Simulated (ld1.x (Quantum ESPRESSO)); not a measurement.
**Ca (Z = 20): TM pseudisation with PBE, scalar-relativistic reference atom.**

ld1.x (Quantum ESPRESSO) 7.5 was run on this input:

```
&input
   title='Ca', zed=20., rel=1, dft='PBE', iswitch=3,
   config='[Ar] 3d0 4s2 4p0',
   nld=3, rlderiv=2.35, eminld=-5.0, emaxld=5.0, deld=0.02
 /
 &inputp
   pseudotype=2, tm=.true., lloc=0,
   nlcc=.true., rcore=0.65,
   file_pseudopw='Ca.UPF', file_wfcaegen='ae.wfc', file_wfcncgen='nc.wfc', file_beta='beta', file_chi='chi'
 /
3
3P  2  1   6.00   0.00  1.10  1.10  0.0
3D  3  2   0.00   0.00  2.15  2.15  0.0
3S  1  0   2.00   0.00  1.00  1.00  0.0
 &test
   configts(1)='3s2 3p6 3d0 4s2 4p0'
 /
```

Command:

```bash
ld1.x < Ca.in > Ca.out
```

The program printed (shortened: banner, matrices, multipoles, cross overlaps and the repeated all-electron block are left out):

```
Program LD1 v.7.5
     --------------------------- All-electron run ----------------------------

     Ca
     scalar relativistic calculation

     atomic number is 20.00
     dft =PBE   lsd =0 sic =0 latt =0  beta=0.20 tr2=1.0E-14
     Exchange-correlation= PBE
                           (   1   4   3   4   0   0   0)
     mesh =1169 r(mesh) =  99.90979 a.u. xmin = -7.00 dx = 0.01250
     1 Ry =  13.60569312 eV, c = 137.03599908

     n l     nl                  e(Ry)          e(Ha)          e(eV)
     1 0     1S 1( 2.00)      -290.2763      -145.1381     -3949.4098
     2 0     2S 1( 2.00)       -30.4557       -15.2279      -414.3711
     2 1     2P 1( 6.00)       -24.6029       -12.3014      -334.7390
     3 0     3S 1( 2.00)        -3.4612        -1.7306       -47.0917
     3 1     3P 1( 6.00)        -2.0586        -1.0293       -28.0081
     3 2     3D 1( 0.00)        -0.1431        -0.0715        -1.9466
     4 0     4S 1( 2.00)        -0.2768        -0.1384        -3.7662
     4 1     4P 1( 0.00)        -0.1031        -0.0515        -1.4026

     final scf error:  2.2E-15 reached in  24 iterations

     Etot =   -1360.652303 Ry,    -680.326152 Ha,  -18512.617684 eV

     Ekin =    1369.896479 Ry,     684.948239 Ha,   18638.391102 eV
     Encl =   -3231.492647 Ry,   -1615.746324 Ha,  -43966.697284 eV
     Eh   =     572.906199 Ry,     286.453100 Ha,    7794.785934 eV
     Exc  =     -71.962334 Ry,     -35.981167 Ha,    -979.097437 eV

     normalization and overlap integrals

     s(1S/1S) =  1.000000  <r> =   0.0768  <r2> =    0.0079  r(max) =   0.0500
     s(2S/2S) =  1.000000  <r> =   0.3643  <r2> =    0.1572  r(max) =   0.2987
     s(2P/2P) =  1.000000  <r> =   0.3278  <r2> =    0.1330  r(max) =   0.2477
     s(3S/3S) =  1.000000  <r> =   1.1560  <r2> =    1.5427  r(max) =   0.9918
     s(3P/3P) =  1.000000  <r> =   1.2711  <r2> =    1.9075  r(max) =   1.0427
     s(3D/3D) =  1.000000  <r> =   2.3741  <r2> =    7.9611  r(max) =   1.2735
     s(4S/4S) =  1.000000  <r> =   4.0202  <r2> =   18.5504  r(max) =   3.4187
     s(4P/4P) =  1.000000  <r> =   5.4077  <r2> =   34.0718  r(max) =   4.3897

     ------------------------ End of All-electron run ------------------------

     --------------------- Generating NC pseudopotential ---------------------

      Generating local pot.: lloc=0, matching radius rcloc =   1.0000

      Computing core charge for nlcc:

       r > 0.66 : true rho core
       r < 0.66 : rho core = a sin(br)/r    a=  10.15  b=   4.11

      Integrated core pseudo-charge :   4.04

      Wfc   3P  rcut= 1.110  Using Troullier-Martins method

      Wfc   3D  rcut= 2.126  Using Troullier-Martins method

     ------------------- End of pseudopotential generation -------------------

     Computing logarithmic derivative in   2.36443
     Computing logarithmic derivative in   2.36443
     Computing the partial wave expansion
       no projector for channel:   0
     R is outside the sphere for l=    1 j= 0.00
     R is outside the sphere for l=    2 j= 0.00

     ---------------------- Testing the pseudopotential ----------------------

     Ca
     scalar relativistic calculation

     atomic number is 20.00   valence charge is 10.00
     dft =PBE   lsd =0 sic =0 latt =0  beta=0.20 tr2=1.0E-14
     mesh =1169 r(mesh) =  99.90979 xmin = -7.00 dx = 0.01250

     n l     nl             e AE (Ry)        e PS (Ry)    De AE-PS (Ry)
     1 0     3S   1( 2.00)       -3.46117       -3.46123        0.00006
     2 1     3P   1( 6.00)       -2.05856       -2.05858        0.00002
     3 2     3D   1( 0.00)       -0.14307       -0.14307       -0.00000
     2 0     4S   1( 2.00)       -0.27681       -0.27826        0.00144
     3 1     4P   1( 0.00)       -0.10309       -0.10331        0.00022

     eps = 1.6E-15  iter = 12

     Etot =   -1360.652303 Ry,    -680.326152 Ha,  -18512.617684 eV
     Etotps =   -78.073641 Ry,     -39.036821 Ha,   -1062.246005 eV

     Ekin =      25.840203 Ry,      12.920101 Ha,     351.573869 eV
     Encl =    -140.652236 Ry,     -70.326118 Ha,   -1913.671157 eV
     Ehrt =      56.472808 Ry,      28.236404 Ha,     768.351692 eV
     Ecxc =     -15.371650 Ry,      -7.685825 Ha,    -209.141948 eV
     (Ecc =      -4.377605 Ry,      -2.188802 Ha,     -59.560347 eV)
     Epseu=      -4.362766 Ry,      -2.181383 Ha,     -59.358461 eV

     ---------------------- End of pseudopotential test ----------------------
```

ld1.x takes every shell without a wave as core, so the model core holds the 4s electrons as well and exchange and correlation see them twice. This cancels in the reference configuration, but the file is broken for other ones, and its errors say nothing about a proper core correction.

Generation and configuration tests took about 2.1 s on one core of a shared server CPU.
